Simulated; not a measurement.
Program: an electronic-structure code. Geometries: PBE0-D4/def2-TZVP. ΔE: electronic, gas phase. CBS: MP2 limit from def2 TZ/QZ plus the TZ coupled-cluster correction, frozen cores. This one scheme is used for every species. Functionals use def2-TZVPP. B3LYP here is the variant with VWN-RPA as its local correlation; programs differ in this. def2 core potentials past Kr. For In outer-core shells are correlated without core-valence functions, which leaves a few kJ/mol of doubt a bond. Each species was taken in one conformer, which may not be the lowest. Close contacts that the SMILES don't draw, and that count in the energies: In···F 2.49 Å in `CC(F)[SiH2][CH2][InH2]`.

Consider the formal exchange of groups at the Si–F bond: `CC(F)[SiH2]F` + `[CH3][InH2]` → `CC(F)[SiH2][CH2][InH2]` + H–F.

`CC(F)[SiH2]F`:

Cartesian coordinates in Å:
```
C -1.399 0.055 0.216
C -0.146 -0.602 -0.313
F 0.018 -1.845 0.310
Si 1.429 0.411 -0.058
F 1.503 0.895 1.465
H -1.312 0.264 1.284
H -2.265 -0.592 0.056
H -1.578 1.000 -0.305
H -0.256 -0.802 -1.388
H 2.631 -0.404 -0.347
H 1.376 1.620 -0.920
```

`[CH3][InH2]`:

```xyz
7

C     0.740    0.686    0.023
In   -0.844   -0.772   -0.005
H     1.247    0.707    0.988
H     1.475    0.431   -0.746
H     0.354    1.680   -0.206
H    -0.903   -2.038    1.172
H    -2.069   -0.694   -1.226
```

`CC(F)[SiH2][CH2][InH2]`:

```xyz
16

C    -2.013    0.063   -0.015
C    -0.845    0.970   -0.290
F    -0.249    0.548   -1.533
Si    0.560    0.916    1.009
C     1.404   -0.716    0.839
In    1.456   -1.253   -1.280
H    -2.722    0.067   -0.847
H    -2.534    0.409    0.881
H    -1.691   -0.967    0.158
H    -1.183    1.991   -0.488
H     1.488    2.037    0.698
H    -0.092    1.193    2.324
H     0.882   -1.502    1.389
H     2.428   -0.649    1.216
H     0.439   -2.554   -1.780
H     2.671   -0.551   -2.280
```

H–F:

Z-matrix (Å, degrees):
```
F
H 1 0.920
```

```
             level  ΔE (kJ/mol)  difference from CCSD(T)/CBS
            PBE-D4         79.8                          5.1
           PBE0-D4         80.6                          5.9
           ωB97M-V         85.9                         11.2
               PBE         92.5                         17.8
             B3LYP        112.6                         37.9
     HF/def2-TZVPP        125.8                         51.1
    MP2/def2-TZVPP         78.2                          3.5
   CCSD/def2-TZVPP         88.0                         13.3
SCS-MP2/def2-QZVPP         86.9                         12.2
     MP2/CBS(def2)         72.0                         -2.7
       CCSD(T)/CBS         74.7                            0
```

Largest T1 diagnostic among the species: 0.013.

The D4 term adds −20.4 kJ/mol with B3LYP and −11.4 kJ/mol with PBE0; it sums over pairs of atoms, weighted by their polarisabilities, and B3LYP, whose exchange is more repulsive, gets the larger term. In def2-TZVPP, CCSD(T) changes the Hartree–Fock value by −44.9 kJ/mol (the triples alone add −7.0 kJ/mol) and MP2 changes it by −47.6 kJ/mol.

CCSD(T)/CBS has its own doubt, a few kJ/mol and more with outer-core shells, so smaller differences from it don't rank the levels.

Wall times of runs on species here (2 to 16 atoms): CCSD(T)/def2-QZVPP single point, 0.75 s on 2 threads; PBE0-D4/def2-TZVPP single point (4 runs), 0.15 to 3 s each on 2 to 4 threads, plus one NVIDIA H100 GPU for one of the runs; B97M-V/def2-TZVPP single point (3 runs), 0.45 to 11 s each on 2 threads, plus one NVIDIA H100 GPU for one of the runs; MP2/def2-QZVPP single point (3 runs), 4.7 to 16 s each on 2 to 4 threads, plus one NVIDIA H100 GPU for one of the runs; PBE0-D4/def2-TZVP relaxation (4 runs), 0.76 to 28 s each on 2 to 4 threads, plus one NVIDIA H100 GPU for one of the runs; PBE0-D4/def2-TZVP vibrational analysis (3 runs), 1.2 s to 1.9 min each on 2 threads, plus one NVIDIA H100 GPU for one of the runs. They ran on AMD EPYC 7R13 or Arm Neoverse V2 (where recorded). Some hosts and some GPUs were shared with other jobs. The program was a development build.
